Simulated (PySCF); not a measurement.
**Shifts of the heteroatoms**

Numbering as in the mapped SMILES `[F:1][CH2:2][C:3]1=[C:4]([F:5])[CH:6]=[CH:7][SiH2:8]1` (H(Xn): hydrogen on atom n).

Isolated molecule, equivalent nuclei averaged, a single conformation, non-relativistic Hamiltonian. GFN2-xTB geometry; GIAO PBE0/pcSseg-1 shieldings; PySCF.

(1) Predict the $^{19}$F NMR data.

(2) Where does $^{29}$Si resonate?

Answers

(1) 
```csv
atoms,environment,σ (ppm),δ (ppm)
F5,vinylic fluorine,267.2,-95.1
F1,fluorine on an sp3 carbon,423.0,-221.2
```

Shieldings were converted by a linear fit to measured shifts: $^{19}$F: δ = 146.13 − 0.903σ +14.6 on sp3 carbon (rms 6.0 ppm, 223 shifts, 7.0 ppm with the 5 outliers that the fit left out vs CFCl3, solution or neat liquid). Occasional misses reach two or three times the rms, and more in compound classes unlike the fitted ones.

On a 500 MHz spectrometer $^{19}$F resonates near 470.5 MHz, so 1 ppm is 470.5 Hz.

(2) 
| atoms | environment | σ (ppm) | δ (ppm) |
| --- | --- | --- | --- |
| Si8 | silicon bonded to 2 C, 2 H, in a 5-membered ring | 394.8 | -44.5 |

Shieldings were converted by a linear fit to measured shifts: $^{29}$Si (scatter 8.9 ppm rms, 25.8 ppm with the 6 outliers that the fit left out vs TMS, solution or neat liquid). Occasional misses reach two or three times the rms, and more in compound classes unlike the fitted ones.

On a 300 MHz spectrometer $^{29}$Si resonates near 59.6 MHz, so 1 ppm is 59.6 Hz.

Run time: the PBE0/pcSseg-1 NMR shielding run behind this (14 atoms in its input) took 21 s (wall time) on one thread (processor not recorded).
